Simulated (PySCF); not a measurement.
**Electric field gradients and quadrupole coupling constants**

[Pd(CO)Cl3]-, CCl3OPd (charge -1 and singlet state).
Cartesian coordinates in Å at the PBE0-D3(BJ)/def2-SVP level; atoms count from 1:
```xyz
6
CCl3OPd angstrom
Pd    -0.4660   -0.0009    0.0057
C      1.3899    0.0055   -0.0144
O      2.5289    0.0078   -0.0285
Cl    -0.3490    2.3337   -0.0460
Cl    -2.7737   -0.0110    0.0273
Cl    -0.3301   -2.3350    0.0560
```

Field gradients from the PBE0/pcSseg-1 (def2-TZVP on Pd) density (PySCF, non-relativistic but for the core potentials past Kr), principal values in atomic units, ordered |Vxx| ≤ |Vyy| ≤ |Vzz|:

| atom | Vxx | Vyy | Vzz |
| --- | --- | --- | --- |
| O3 | 0.1152 | 0.1229 | -0.2381 |
| Cl4 | -1.1619 | -1.4112 | 2.5731 |
| Cl5 | -0.8407 | -1.3488 | 2.1895 |
| Cl6 | -1.1622 | -1.4113 | 2.5735 |

Q: Find the asymmetry η = (Vxx − Vyy)/Vzz and the couplings χ = eQV/h (234.96 MHz × Q in barn × V in au), with Q(17O) = −0.0256 b, Q(35Cl) = −0.0817 b.

A: 
| atom | environment | nucleus | η | χzz (MHz) | χxx (MHz) | χyy (MHz) |
| --- | --- | --- | --- | --- | --- | --- |
| O3 | oxygen bonded to C | 17O | 0.03 | 1.432 | -0.693 | -0.739 |
| Cl4 | chlorine bonded to Pd | 35Cl | 0.10 | -49.40 | 22.30 | 27.09 |
| Cl5 | chlorine bonded to Pd | 35Cl | 0.23 | -42.03 | 16.14 | 25.89 |
| Cl6 | chlorine bonded to Pd | 35Cl | 0.10 | -49.40 | 22.31 | 27.09 |

The gradient is axial or nearly so (η below 0.05) at O3. The tensor is traceless: Vxx + Vyy + Vzz = 0.

Q: What is Vzz at O3 in SI units (1 au = 9.71736 × 10²¹ V/m²)?

A: -0.2381 au = -2.314 × 10²¹ V/m².

Q: And the gradient at the other heavy atoms, for which no coupling is worked out here?

A: 
| atom | environment | Vzz (au) | η |
| --- | --- | --- | --- |
| C2 | carbon bonded to O and Pd | -0.790 | 0.08 |

Isolated species at its PBE0-D3(BJ)/def2-SVP geometry, gas phase. Atoms past krypton carry effective core potentials; spin–orbit coupling is left out. The pcSseg-1 basis has no diffuse functions, a weakness for an anion. The small basis limits the accuracy of the gradients.

The PBE0/pcSseg-1 Pd:def2-TZVP NMR shielding run behind this (6 atoms in its input) took 14 s of wall time on one thread (processor not recorded).
